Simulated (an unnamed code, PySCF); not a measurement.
Breaking the B1–H3 bond in iminoborane (SMILES B=N) (multiplicity 1 held, fragments rigid). Energies count from the point at 1.167 Å.
Geometry at that point (charge 0, multiplicity 1):
```xyz
4

B      0.00000     0.00000    -0.69206
N      0.00000     0.00000     0.54092
H      0.00000     0.00000    -1.85891
H      0.00000     0.00000     1.53277
```

```
level                                  energy at R = 3.734 Å (kJ/mol)  cost
-------------------------------------  ------------------------------  ----
R-HF/3-21G                                                      856.4     -
R-HF/6-31G*                                                     853.5     -
U-HF/6-31G*                                                     385.4     -
R-HF/cc-pVTZ                                                    818.4     -
U-HF/cc-pVTZ                                                    385.2     -
R-PBE/cc-pVTZ                                                   609.4    ×1
U-PBE/cc-pVTZ                                                   475.0     -
R-r2SCAN/cc-pVTZ                                                648.8    ×2
U-r2SCAN/cc-pVTZ                                                467.5     -
R-B3LYP/6-31G*                                                  670.6     -
R-B3LYP/cc-pVTZ                                                 657.1  ×0.6
U-B3LYP/cc-pVTZ                                                 490.7     -
R-wB97X-V/cc-pVTZ                                               746.8    ×1
U-wB97X-V/cc-pVTZ                                               496.8     -
R-MP2/6-31G*                                                    607.4     -
R-MP2/cc-pVTZ                                                   625.9     -
U-MP2/cc-pVTZ                                                   480.9     -
R-SCS-MP2/cc-pVTZ                                               595.0     -
U-SCS-MP2/cc-pVTZ                                               498.4     -
R-CCSD/cc-pVTZ                                                  508.6     -
U-CCSD/cc-pVTZ                                                  481.3     -
R-CCSD(T)/cc-pVTZ                                               458.7    ×4
U-CCSD(T)/cc-pVTZ                                               483.2     -
CASSCF(2,2)/cc-pVTZ                                             431.2     -
SC-NEVPT2 on CASSCF(2,2)/cc-pVTZ                                466.6     -
FIC-NEVPT4(SD) on CASSCF(2,2)/cc-pVTZ                           479.3     -
FIC-MRCISD on CASSCF(2,2)/cc-pVTZ                               476.4     -
FIC-MRCISD+Q on CASSCF(2,2)/cc-pVTZ                             481.0     -
```

The rows run from 385.2 (U-HF/cc-pVTZ) to 856.4 kJ/mol (R-HF/3-21G). In cc-pVTZ the value moves U-HF 385.2, U-MP2 480.9, U-CCSD 481.3, U-CCSD(T) 483.2, a shift of 98.0 from U-HF to U-CCSD(T). The 4 U-functionals in cc-pVTZ without D3 or D4 span 29.4, from U-r2SCAN to U-wB97X-V. At this length R-CCSD (508.6) ends too high and R-CCSD(T) (458.7) too low beside FIC-MRCISD+Q (481.0) and U-CCSD(T) (483.2), which is a failure of coupled cluster on a closed-shell reference and not the bond's true energy.

Restricted levels (R-, RO-) in cc, def2 and unpolarised 6-31G sets keep to the state of the molecule at rest. U- levels take the lowest unrestricted solution at each point, which mixes spins at long bonds. Active spaces are followed from a long bond inwards. Curves can end on different states.

Correlated levels freeze the cores. Rows in 3-21G, 6-31G* carry no dispersion term and start afresh at each structure (6-31G* with six Cartesian d functions). MP2/6-31G* freezes PySCF's default core.

Doubts at one or more of the structures used: a restricted determinant that unrestricted orbitals would lower (R-HF/3-21G, R-HF/6-31G*, R-HF/cc-pVTZ, R-PBE/cc-pVTZ, R-r2SCAN/cc-pVTZ, R-B3LYP/6-31G*, R-B3LYP/cc-pVTZ, R-wB97X-V/cc-pVTZ, R-MP2/6-31G*, R-MP2/cc-pVTZ, R-SCS-MP2/cc-pVTZ, R-CCSD/cc-pVTZ, R-CCSD(T)/cc-pVTZ); a spin-contaminated determinant (U-HF/6-31G*, U-HF/cc-pVTZ, U-PBE/cc-pVTZ, U-r2SCAN/cc-pVTZ, U-B3LYP/cc-pVTZ, U-wB97X-V/cc-pVTZ, U-MP2/cc-pVTZ, U-SCS-MP2/cc-pVTZ, U-CCSD/cc-pVTZ, U-CCSD(T)/cc-pVTZ); other coupled-cluster roots lie near (R-CCSD/cc-pVTZ, R-CCSD(T)/cc-pVTZ).

Programs: the unnamed code with Gaussian orbitals; PySCF for 3-21G rows, 6-31G* rows.

Costs are rough ratios of core time to R-PBE/cc-pVTZ (about 1.2 s over the structures, on one shared machine); a dash marks a level with no comparable run of its own.
